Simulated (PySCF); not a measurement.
Order these species by their calculated properties.

All species are isolated and taken at one optimised geometry, non-relativistic unless stated. Electronic properties by PySCF.

Dipoles, sizes and rotational constants follow the conformer. The torsions of the flexible species, by atom-mapped SMILES:
- `[CH3:1][CH:2]([CH3:3])[CH:4]1[CH2:5][GeH2:6][CH2:7]1`: C1–C2–C4–C5 -177°
- `[CH3:1][O:2][C:3](=[O:4])[c:5]1[cH:6][cH:7][n:8][n:9][cH:10]1`: C1–O2–C3–O4 0°, O2–C3–C5–C6 0°
- `[F:1][B:2]([F:3])[c:4]1[cH:5][cH:6][cH:7][cH:8][cH:9]1`: F1–B2–C4–C5 -2°
- `[CH2:1]=[N:2]/[CH:3]=[CH:4]/[F:5]`: C1–N2–C3–C4 180°
- `[F:1][CH2:2][C@H:3]1[CH:4]=[N:5]1`: F1–C2–C3–C4 80°
- `[CH3:1][CH2:2]/[CH:3]=[P:4]\[C:5]([F:6])([F:7])[F:8]`: C1–C2–C3–P4 -114°, C3–P4–C5–F6 178°
- `[BH2:1][PH:2][SiH2:3][NH2:4]`: B1–P2–Si3–N4 173°, H–N4–Si3–P2 -56°, H–N4–Si3–P2 159°

(1) Rank by HOMO–LUMO gap, highest first (CAM-B3LYP/def2-SVPD at PBE0-D3(BJ)/def2-SVP geometries).
A. `FB(F)C1=CC=CC=C1`
B. `CC(C1[CH2][GeH2][CH2]1)C`
C. `O=S(=O)(Cl)Cl`
D. `COC(=O)c1ccnnc1`

(2) Rank by vertical ionisation energy, lowest first (ΔSCF CAM-B3LYP/def2-SVPD at PBE0-D3(BJ)/def2-SVP geometries).
A. `B(F)(F)c1ccccc1`
B. `FC[C@H]1C=N1`
C. `O=S(=O)(Cl)Cl`
D. `C=N/C=C/F`

(3) Rank by smallest rotational constant, lowest first (PBE0-D3(BJ)/def2-SVP).
A. `COC(=O)C1=CN=NC=C1`
B. `CC(C)C1[CH2][GeH2][CH2]1`
C. `FB(F)c1ccccc1`
D. `BP[SiH2]N`
E. `O=S(Cl)(Cl)=O`
F. `C(=C\N=C)/F`
G. `FC[C@H]1C=N1`
H. `C(F)(F)(F)/P=C\CC`

(4) Give the two extremes of that set in cm⁻¹.

(5) Rank by HOMO energy, highest first (CAM-B3LYP/def2-SVPD at PBE0-D3(BJ)/def2-SVP geometries).
A. `c1cccc(B(F)F)c1`
B. `FC[C@H]1C=N1`
C. `FB(F)(F)<-n1ccccc1`
D. `C(=O)(c1cnncc1)OC`
E. `O=S(=O)(Cl)Cl`

(6) By how much do the two ends of that ranking differ?

(7) Rank by dipole moment, highest first (CAM-B3LYP/def2-SVPD at PBE0-D3(BJ)/def2-SVP geometries).
A. `C=N/C=C/F`
B. `FB(F)C1=CC=CC=C1`
C. `FC[C@H]1C=N1`
D. `CC(C1[CH2][GeH2][CH2]1)C`

(8) By how much do the two ends of that ranking differ?

(9) Rank by electronic spatial extent ⟨r²⟩ about the centre of nuclear charge, lowest first (CAM-B3LYP/def2-SVPD at PBE0-D3(BJ)/def2-SVP geometries).
A. `CC(C)C1[CH2][GeH2][CH2]1`
B. `FB(F)c1ccccc1`
C. `FC[C@H]1C=N1`
D. `COC(=O)c1ccnnc1`
E. `ClS(=O)(=O)Cl`

Answers

(1) B (10.18 eV), C (8.84 eV), A (8.45 eV), D (7.11 eV).

(2) D (9.48 eV), A (9.66 eV), B (10.79 eV), C (12.53 eV).

(3) A (0.691 GHz), B (0.756 GHz), C (0.849 GHz), H (0.998 GHz), E (1.859 GHz), D (1.940 GHz), F (2.192 GHz), G (3.059 GHz).

(4) `COC(=O)c1ccnnc1`: 0.0230 cm⁻¹; `FC[C@H]1C=N1`: 0.1020 cm⁻¹.

(5) D (-8.47 eV), A (-8.92 eV), B (-9.70 eV), C (-10.17 eV), E (-11.49 eV).

(6) By 3.02 eV, between `COC(=O)c1ccnnc1` and `O=S(=O)(Cl)Cl`.

(7) B (2.47 D), A (1.61 D), C (0.88 D), D (0.34 D).

(8) By 2.13 D, between `FB(F)c1ccccc1` and `CC(C)C1[CH2][GeH2][CH2]1`.

(9) C (398 bohr²), E (676 bohr²), B (1228 bohr²), A (1515 bohr²), D (1562 bohr²).

Wall time of the runs with 5 to 21 atoms in the input: PBE0-D3(BJ)/def2-SVP geometry optimisation (8 runs), 12 s to 2.2 min each; TDDFT CAM-B3LYP/def2-SVPD (7 runs), 35 s to 8.5 min each. They ran on one thread of various AMD EPYC, Arm Neoverse and Intel Xeon processors (where recorded). This isn't a like-for-like benchmark. Some hosts were shared with other jobs.
